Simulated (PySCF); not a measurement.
## Ionisation energy along the 3-electron series

Calculated with PySCF 2.14 and a two-component X2C-1e Hamiltonian (Gaussian nucleus, no Breit or QED terms), each ion in its own even-tempered basis scaled to its charge; GMP2 freezes nothing and drops the highest virtual spinors. Values in eV. NIST values: (m) measured, (s) semi-empirical, (t) theoretical.

```
  ion  configuration  GHF (screened spin-orbit)  GMP2 (screened spin-orbit)               NIST
Am⁹²⁺       [He] 2s1                    35614.8                     35615.1  35549.4 ± 0.7 (t)
Cm⁹³⁺       [He] 2s1                    36560.9                     36561.2    36493 ± 0.9 (t)
Bk⁹⁴⁺       [He] 2s1                    37528.3                     37528.6  37457.6 ± 0.9 (t)
```

Between Z = 95 and Z = 97 the GMP2 (screened spin-orbit) value grows as Z to the power 2.51.
